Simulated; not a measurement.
The numbers below are computed, except where a source is named.
Q: Np38+, configuration [Kr] 4d10 4f9. Code: a radial shooting solver on a logarithmic mesh with Libxc functionals. Model: scalar-relativistic Kohn-Sham, LDA (Slater exchange, VWN5 correlation), spin-polarised, spherical densities, finite nucleus; open shells are filled with parallel spins first (spin-orbit coupling, left out, can overturn this in heavy ions); Fermi nuclear charge, rms radius 5.7436 fm. Some entries of the table are withheld. Estimate them.

| orbital | occ. | eigenvalue (eV) | r(max) (bohr) | <r^2> (bohr^2) |
|---|---|---|---|---|
| 1s down | 1 | -120347.3 | 0.007979 | 0.0002543 |
| 1s up | 1 | -120347.3 | 0.007979 | 0.0002543 |
| 2s up | 1 | -23733.60 | 0.04754 | 0.003791 |
| 2s down | 1 | -23733.14 | 0.04754 | 0.003791 |
| 2p up | 3 | -19907.31 | 0.04071 | 0.003404 |
| 2p down | 3 | -19906.90 | 0.04071 | 0.003403 |
| 3s up | 1 | -7035.884 | 0.1345 | 0.02417 |
| 3s down | 1 | -7028.598 | 0.1344 | 0.02414 |
| 3p up | 3 | -5973.968 | 0.1374 | 0.02593 |
| 3p down | 3 | -5966.315 | 0.1373 | 0.02590 |
| 3d up | 5 | -5068.355 | 0.1122 | 0.02155 |
| 3d down | 5 | -5062.267 | 0.1121 | 0.02151 |
| 4s up | 1 | -2741.995 | (1) | 0.1058 |
| 4s down | 1 | -2731.833 | (2) | 0.1060 |
| 4p up | 3 | -2380.795 | 0.3139 | 0.1209 |
| 4p down | 3 | -2371.331 | 0.3141 | 0.1212 |
| 4d up | 5 | -2030.005 | 0.3134 | 0.1263 |
| 4d down | 5 | -2020.680 | 0.3136 | 0.1267 |
| 4f up | 7 | -1676.289 | 0.2644 | 0.1130 |
| 4f down | 2 | -1665.588 | 0.2648 | 0.1136 |

A: 
(1) 4s up r(max) (bohr): 0.2952
(2) 4s down r(max) (bohr): 0.2953

Time and hardware: the calculation behind this needed 0.21 s on one thread (processor not recorded).
